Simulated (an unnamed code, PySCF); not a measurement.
Energy difference R1 → P1, each structure at its B3LYP-D3(BJ)/def2-TZVP stationary point, reached from a drawn start; harmonic modes at that level show minima.
R1, C4F6 (SMILES FC(F)=C(F)C(F)=C(F)F) (charge 0, multiplicity 1):
```xyz
10

F      2.263    -0.248    -1.209
C      1.855    -0.161     0.036
F      2.856    -0.213     0.889
C      0.585    -0.033     0.426
F      0.350     0.042     1.748
C     -0.585     0.033    -0.426
F     -0.350    -0.042    -1.748
C     -1.855     0.161    -0.036
F     -2.263     0.248     1.209
F     -2.856     0.213    -0.889
```
P1, C4F6 (SMILES FC1=C(F)C(F)(F)C1(F)F) (charge 0, multiplicity 1):
```xyz
10

F      0.9057     2.2189    -0.5140
C      0.5160     0.9986    -0.2440
C      1.1320    -0.1778    -0.0999
F      2.3741    -0.5853    -0.1706
C     -0.1298    -0.9402     0.1880
F     -0.4836    -1.8819    -0.7111
F     -0.2345    -1.4911     1.4153
C     -0.8571     0.4486     0.0180
F     -1.4868     0.9005     1.1224
F     -1.7360     0.5096    -1.0040
```

P less R. No zero-point or thermal terms. One arrangement of each flexible species, with no search for the lowest. R1 is the planar s-trans form; the free molecule prefers a twisted (gauche) form.

Correlated levels freeze the cores.

Programs: unnamed code (Gaussian basis) for Hartree–Fock, density functionals and correlated methods; PySCF for the D3/D4 terms. No computed number here is a measurement.

```json
[
 {"level": "HF/cc-pVQZ", "reaction energy (kcal/mol)": "-14.26"},
 {"level": "PBE/def2-TZVPP", "reaction energy (kcal/mol)": "-10.25"},
 {"level": "PBE-D4/def2-TZVPP", "reaction energy (kcal/mol)": "-10.64"},
 {"level": "BLYP-D3(BJ)/def2-TZVPP", "reaction energy (kcal/mol)": "-4.65"},
 {"level": "r2SCAN/def2-TZVPP", "reaction energy (kcal/mol)": "-10.52"},
 {"level": "B3LYP/def2-TZVPP", "reaction energy (kcal/mol)": "-7.69"},
 {"level": "wB97M-V/def2-TZVPP", "reaction energy (kcal/mol)": "[?]"},
 {"level": "MP2/cc-pVDZ", "reaction energy (kcal/mol)": "[?]"},
 {"level": "MP2/cc-pVTZ", "reaction energy (kcal/mol)": "[?]"}
]
```

Q: What belongs in the gaps?

A: 
- wB97M-V/def2-TZVPP, reaction energy (kcal/mol): -14.57
- MP2/cc-pVDZ, reaction energy (kcal/mol): -12.84
- MP2/cc-pVTZ, reaction energy (kcal/mol): -15.81

The unnamed code is a program for electronic structure.
